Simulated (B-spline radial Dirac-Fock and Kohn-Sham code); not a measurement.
**Relativistic shifts of the levels of Pu⁶⁴⁺**

System: Pu⁶⁴⁺, configuration [Ar] 3d10 4s2.

Both columns are ΔSCF binding energies of the configuration average from a radial B-spline solver: non-relativistic Hartree-Fock with a point nucleus, and Dirac-Fock with a finite nucleus and the Coulomb interaction alone, averaged over the two j levels with weights 2j+1.

```tsv
shell	Hartree-Fock (eV)	Dirac-Fock (eV)	shift (eV)	shift (%)
1s	109689.9	126727.2	+17037.27	+15.53
2s	22484.2	27283.1	+4798.85	+21.34
2p	21885.8	23600.0	+1714.28	+7.83
3s	8447.5	9789.5	+1342.01	+15.89
3p	8164.1	8724.5	+560.42	+6.86
3d	7663.5	7703.4	+39.92	+0.52
4s	4313.8	4815.9	+502.04	+11.64
```

Relativity binds 1s, 2s, 2p, 3s, 3p, 3d, 4s more strongly, among those listed most of all 2s in relative terms.

Values without a named source are computed, but for edge energies of neutral atoms, which are taken from tables.
